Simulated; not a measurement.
Reactions of CH$_{4}$F$_{2}$OSi (`O[SiH2]C(F)F`).

Isolated molecules relaxed with PBE0-D4/def2-TZVP; ΔE leaves out vibrations. CCSD(T)/CBS adds triple-zeta CCSD(T) − MP2 to the extrapolated MP2 energy (def2 sets, frozen cores). This one scheme is used for every species. Each species was taken in one conformer, which may not be the lowest.

Order these by ΔE at CCSD(T)/CBS, lowest first. (An estimate is asked.)
A. `O[SiH2]C(F)F` + SiH₄ → `FC(F)[SiH2][SiH3]` + H₂O
B. `O[SiH2]C(F)F` + `OC(F)CF` → `FCC(F)OC(F)F` + `O[SiH3]`
C. `O[SiH2]C(F)F` → `OC[SiH](F)F`
D. `O[SiH2]C(F)F` + HCl → `O[SiH2]C(F)Cl` + H–F
E. `O[SiH2]C(F)F` + `N[SiH](O)O` → `O[SiH2]N[SiH](O)O` + `FCF`
F. `O[SiH2]C(F)F` + `C[Si](O)(F)F` → `O[SiH2]C[Si](O)(F)F` + `FCF`
G. `O[SiH2]C(F)F` + `N=C=O` → `O=C=N[SiH2]O` + `FCF`
H. `O[SiH2]C(F)F` + H₂ → `FC(F)[SiH3]` + H₂O

C (-260.1 kJ/mol), G (-133.3 kJ/mol), E (-110.5 kJ/mol), F (-45.1 kJ/mol), D (-14.3 kJ/mol), B (+5.5 kJ/mol), H (+71.2 kJ/mol), A (+87.3 kJ/mol).

Largest T1 diagnostic: 0.018, for `N=C=O`.

Wall times of runs on species here: PBE0-D4/def2-TZVP relaxation (20 runs), 0.15 to 77 s each. They ran on 2 to 4 threads of various AMD EPYC, Arm Neoverse and Intel Xeon processors (where recorded), plus one NVIDIA H100 GPU for 3 of the runs. Some shared hosts and GPUs; development build.
